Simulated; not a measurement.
Reactions of CH$_{4}$ClFOSi, SMILES `O[SiH](F)CCl`.

Computed with an electronic-structure code on PBE0-D4/def2-TZVP structures; ΔE is electronic, products minus reactants. CCSD(T)/CBS is the MP2 limit (def2-TZVPP, def2-QZVPP) plus CCSD(T) − MP2 in def2-TZVPP, frozen cores. This one scheme is used for every species. Functionals use def2-TZVPP. def2 core potentials past Kr. For I, Se outer-core shells are correlated without core-valence functions, which leaves a few kJ/mol of doubt a bond. Scalar relativity is left out up to krypton. One conformer a species, not always the lowest.

| reaction | PBE-D4 (kJ/mol) | ωB97M-V (kJ/mol) | CCSD(T)/CBS(def2) (kJ/mol) |
| --- | --- | --- | --- |
| `O[SiH](F)CCl` + H₂Se → `O[SiH](F)[SeH]` + `CCl` | -69 | -64 | -68 |
| `O[SiH](F)CCl` + HCl → `O[SiH](Cl)CCl` + H–F | 38 | 46 | 43 |
| `O[SiH](F)CCl` + `C=N` → `C=N[SiH](F)CCl` + H₂O | 58 | 64 | 62 |
| `O[SiH](F)CCl` + H₂O → `OC[SiH](O)F` + HCl | 37 | 37 | 44 |
| `O[SiH](F)CCl` + fluoromethane → `FC[SiH](F)CCl` + H₂O | 119 | 130 | 130 |
| `O[SiH](F)CCl` + `N[SiH](O)Cl` → `O[Si@H](F)N[Si@H](O)Cl` + `CCl` | -81 | -87 | -88 |
| `O[SiH](F)CCl` + H₂S → `O[SiH](S)CCl` + H–F | 74 | 90 | 85 |
| `O[SiH](F)CCl` + HI → `O[SiH](F)I` + `CCl` | -89 | -85 | -89 |
| `O[SiH](F)CCl` + SiH₄ → `O[SiH]([SiH3])CCl` + H–F | 140 | 170 | 160 |
| `O[SiH](F)CCl` → `FCCl` + `O[SiH]` | 399 | 414 | 428 |

Largest T1 diagnostic: 0.016, for `O[SiH]`.

Wall times of runs on species here (2 to 12 atoms): PBE0-D4/def2-TZVPP single point (23 runs), 0.15 to 6.5 s each on 2 to 4 threads, plus one NVIDIA H100 GPU for one of the runs; MP2/def2-QZVPP single point (11 runs), 9 to 30 s each on 2 to 4 threads, plus one NVIDIA H100 GPU for one of the runs. They ran on various AMD EPYC, Arm Neoverse and Intel Xeon processors (where recorded). Some hosts and some GPUs were shared, and the program was a development build.
